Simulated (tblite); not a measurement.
Parent: `[CH3:1][CH2:2][C@H:3]1[CH2:4][O:5][SiH2:6][O:7]1` with C1–C2–C3–C4 177°, C2–C3–C4–O5 134°, C3–C4–O5–Si6 -12°, C4–O5–Si6–O7 7°, O5–Si6–O7–C3 2°, C4H10O2Si.

Structures optimised with GFN2-xTB, isolated species. One conformer each, not checked by frequencies here.

| coordinate of the parent | value |
| --- | --- |
| C1–C2 | 1.523 Å |
| C2–C3 | 1.527 Å |
| C3–C4 | 1.550 Å |
| C4–O5 | 1.396 Å |
| O5–Si6 | 1.640 Å |
| Si6–O7 | 1.634 Å |
| C3–O7 | 1.405 Å |
| C1–C2–C3 | 111.6° |
| C2–C3–C4 | 112.2° |
| C2–C3–O7 | 110.3° |
| C4–C3–O7 | 107.5° |
| C3–C4–O5 | 108.9° |
| C4–O5–Si6 | 112.3° |
| O5–Si6–O7 | 96.6° |
| C3–O7–Si6 | 113.2° |

Task: In one relative the bonds that all share with the parent change as follows (parent's numbers): C1–C2 +0.001, C2–C3 +0.006, C3–C4 +0.008, C4–O5 -0.008, O5–Si6 -0.002, Si6–O7 +0.017, C3–O7 -0.031 Å. Which is it?
A. `[CH3:1][CH2:2][C:3]1([CH2:4][CH3:5])[CH2:6][O:7][SiH2:8][O:9]1` with C1–C2–C3–C4 -59°, C2–C3–C4–C5 -60°, C2–C3–C6–O7 140°, C3–C6–O7–Si8 -19°, C6–O7–Si8–O9 7°, O7–Si8–O9–C3 9°
B. `[CH3:1][CH2:2][C@:3]1([CH:4]([F:5])[F:6])[CH2:7][O:8][SiH2:9][O:10]1` with C1–C2–C3–C4 -64°, C2–C3–C4–F5 -55°, C2–C3–C7–O8 -97°, C3–C7–O8–Si9 -19°, C7–O8–Si9–O10 8°, O8–Si9–O10–C3 7°
C. `[CH3:1][CH2:2][C@:3]1([O:4][CH:5]=[O:6])[CH2:7][O:8][SiH2:9][O:10]1` with C1–C2–C3–O4 -62°, C2–C3–O4–C5 175°, C3–O4–C5–O6 5°

Result: C. The changes in all of them (Å):

| SMILES | C1–C2 | C2–C3 | C3–C4 | C4–O5 | O5–Si6 | Si6–O7 | C3–O7 |
| --- | --- | --- | --- | --- | --- | --- | --- |
| CC[C@]1(C(F)F)CO[SiH2]O1 | +0.002 | +0.009 | +0.001 | -0.001 | -0.003 | +0.011 | -0.006 |
| CCC1(CC)CO[SiH2]O1 | +0.001 | +0.009 | +0.001 | +0.002 | 0.000 | -0.002 | +0.010 |
| CC[C@]1(OC=O)CO[SiH2]O1 | +0.001 | +0.006 | +0.008 | -0.008 | -0.002 | +0.017 | -0.031 |

Atoms are paired thus: CC[C@]1(C(F)F)CO[SiH2]O1: C1 = C1, C2 = C2, C3 = C3, C4 = C7, O5 = O8, Si6 = Si9, O7 = O10; CCC1(CC)CO[SiH2]O1: C1 = C5, C2 = C4, C3 = C3, C4 = C6, O5 = O7, Si6 = Si8, O7 = O9; CC[C@]1(OC=O)CO[SiH2]O1: C1 = C1, C2 = C2, C3 = C3, C4 = C7, O5 = O8, Si6 = Si9, O7 = O10.

All values are computed, not measured.

Time and hardware: 4 timed runs behind this (GFN2-xTB geometry optimisation; inputs of 17 to 23 atoms) took 1.1 to 1.9 s of wall time each, on one thread of Intel Xeon at 2.5 GHz. The hosts were shared with other jobs.
